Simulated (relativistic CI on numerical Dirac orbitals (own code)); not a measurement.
**Electric-dipole lines of Mc41+**

Computed by Dirac-Coulomb-Breit CI, KLI orbitals optimised for each configuration, QED by a radiative potential, unscaled Slater integrals (own radial code, finite nucleus).

Configuration list (outside the closed core [Kr] 4d10 4f14): 5s²5p⁶5d⁶, 5s²5p⁶5d⁵5f, 5s²5p⁵5d⁷, 5s²5p⁶5d⁵5g, 5s²5p⁶5d⁵6s, 5s²5p⁵5d⁶5f, 5s5p⁶5d⁷, 5s²5p⁶5d⁴5f6s, 5s²5p⁶5d⁵6p, 5s²5p⁵5d⁶5g, 5s5p⁶5d⁶5f, 5s²5p⁶5d⁴6s6p, 5s²5p⁶5d⁵7s, 5s²5p⁶5d⁵8s, 5s²5p⁶5d⁴6s², 5s²5p⁶5d³5f6s², 5s²5p⁶5d³5g6s², 5s²5p⁵5d⁴5f6s², 5p⁶5d⁸, 5p⁵5d⁹, 5p⁵5d⁸5f. Double excitations out of closed p, d and f shells are left out; levels of such configurations are missing from the list, as are those of other unlisted configurations, and high levels can miss mixing partners. These lack a partner that the ground configuration has and come out too high: 5s²5p⁵5d⁶5g.

| λ vac (Å) | Lower | Upper | A (s⁻¹) | log gf | S velocity/length |
| --- | --- | --- | --- | --- | --- |
| 41.025 | 5s²5p⁶5d⁶ ⁵D4 [5] | 5s²5p⁶5d⁵5f ³H°5 [387] | 2.01e+12 | 0.75 | 0.83 |
| 41.155 | 5s²5p⁶5d⁶ ⁵D3 [4] | 5s²5p⁶5d⁵5f ³P°2 [378] | 4.39e+12 | 0.75 | 0.79 |
| 41.195 | 5s²5p⁶5d⁶ ³F4 [1] | 5s²5p⁶5d⁵5f ³F°4 [186] | 9.58e+12 | 1.34 | 0.79 |
| 41.197 | 5s²5p⁶5d⁶ ³F4 [1] | 5s²5p⁶5d⁵5f ³F°3 [185] | 2.05e+12 | 0.56 | 0.75 |
| 41.227 | 5s²5p⁶5d⁶ ³P2 [2] | 5s²5p⁶5d⁵5f ³P°1 [193] | 9.13e+12 | 0.84 | 0.77 |
| 41.251 | 5s²5p⁶5d⁶ ³P2 [2] | 5s²5p⁶5d⁵5f ³D°3 [192] | 8.85e+12 | 1.20 | 0.79 |
| 41.261 | 5s²5p⁶5d⁶ ⁵D4 [5] | 5s²5p⁶5d⁵5f ³G°4 [374] | 4.52e+12 | 1.02 | 0.80 |
| 41.265 | 5s²5p⁶5d⁶ ³P2 [2] | 5s²5p⁶5d⁵5f ³D°2 [191] | 6.61e+12 | 0.93 | 0.78 |
| 41.272 | 5s²5p⁶5d⁶ ³G5 [7] | 5s²5p⁶5d⁵5f ³H°6 [391] | 6.44e+12 | 1.33 | 0.83 |
| 41.289 | 5s²5p⁶5d⁶ ³H6 [8] | 5s²5p⁶5d⁵5f ³I°7 [392] | 9.89e+12 | 1.58 | 0.85 |
| 41.295 | 5s²5p⁶5d⁶ ³H6 [8] | 5s²5p⁶5d⁵5f ³H°6 [391] | 3.23e+12 | 1.03 | 0.80 |
| 41.303 | 5s²5p⁶5d⁶ ⁵D1 [6] | 5s²5p⁶5d⁵5f ³D°2 [385] | 4.76e+12 | 0.78 | 0.79 |
| 41.312 | 5s²5p⁶5d⁶ ³F4 [1] | 5s²5p⁶5d⁵5f ³G°5 [184] | 9.12e+12 | 1.41 | 0.81 |
| 41.357 | 5s²5p⁶5d⁶ ³P0 [3] | 5s²5p⁶5d⁵5f ³D°1 [209] | 9.38e+12 | 0.86 | 0.78 |
| 41.358 | 5s²5p⁶5d⁶ ³F4 [1] | 5s²5p⁶5d⁵5f ³D°3 [182] | 5.74e+12 | 1.01 | 0.77 |
| 41.396 | 5s²5p⁶5d⁶ ³D3 [10] | 5s²5p⁶5d⁵5f ³G°3 [400] | 2.54e+12 | 0.66 | 0.77 |
| 41.423 | 5s²5p⁶5d⁶ ⁵D3 [4] | 5s²5p⁶5d⁵5f ³F°3 [366] | 2.03e+12 | 0.56 | 0.80 |
| 41.434 | 5s²5p⁶5d⁶ ³G5 [7] | 5s²5p⁶5d⁵5f ³H°5 [387] | 5.68e+12 | 1.21 | 0.79 |
| 41.453 | 5s²5p⁶5d⁶ ⁵D4 [5] | 5s²5p⁶5d⁵5f ³F°3 [366] | 4.11e+12 | 0.87 | 0.79 |
| 41.644 | 5s²5p⁶5d⁶ ³D3 [10] | 5s²5p⁶5d⁵5f ³F°4 [393] | 3.44e+12 | 0.91 | 0.80 |
| 41.675 | 5s²5p⁶5d⁶ ³G5 [7] | 5s²5p⁶5d⁵5f ³G°4 [374] | 1.93e+12 | 0.66 | 0.78 |
| 41.866 | 5s²5p⁶5d⁶ ⁵D3 [4] | 5s²5p⁶5d⁵5f ³G°4 [346] | 2.65e+12 | 0.80 | 0.80 |
| 41.889 | 5s²5p⁶5d⁶ ⁵D4 [5] | 5s²5p⁶5d⁵5f ⁵F°5 [347] | 4.11e+12 | 1.08 | 0.81 |
| 41.949 | 5s²5p⁶5d⁶ ³F2 [9] | 5s²5p⁶5d⁵5f ³F°3 [380] | 3.02e+12 | 0.75 | 0.79 |
| 41.956 | 5s²5p⁶5d⁶ ⁵D3 [4] | 5s²5p⁶5d⁵5f ³F°3 [344] | 2.03e+12 | 0.57 | 0.78 |
| 42.007 | 5s²5p⁶5d⁶ ³G5 [7] | 5s²5p⁶5d⁵5f ³H°6 [362] | 2.52e+12 | 0.94 | 0.81 |
| 42.031 | 5s²5p⁶5d⁶ ³H6 [8] | 5s²5p⁶5d⁵5f ³H°6 [362] | 4.61e+12 | 1.20 | 0.76 |
| 42.323 | 5s²5p⁶5d⁶ ³G5 [7] | 5s²5p⁶5d⁵5f ³G°4 [346] | 2.53e+12 | 0.79 | 0.76 |
| 42.339 | 5s²5p⁶5d⁶ ³H6 [8] | 5s²5p⁶5d⁵5f ⁵F°5 [347] | 1.46e+12 | 0.63 | 0.76 |
| 51.003 | 5s²5p⁶5d⁶ ³F4 [1] | 5s²5p⁶5d⁵5f ³G°5 [55] | 6.08e+11 | 0.42 | 0.79 |

Terms are leading LS components. Brackets give the number of a level in order of energy, since labels repeat. The list gives strong lines, with weight on those to low levels, among the lowest 400 of 10539 levels, so that lines to higher ones, which can be the strongest, are missing. Levels whose partners in the same complex of configurations lie outside the list can be far off, and so can their lines. Rates are taken at the computed energies, electric ones in the length gauge. A velocity-to-length ratio far from 1 marks an uncertain rate.

At this charge energies of transitions that change n are usually good to better than 1 %, and those within a shell (Δn = 0) to a few per cent.

LS names give the leading component of a level, which can be under half, so a name can repeat, a term be missing and a line seem to break the LS rules.

The run behind this took 19 s of wall time on one thread of Intel Xeon Platinum 8375C (Ice Lake). The host was shared with other jobs, which can slow a run.
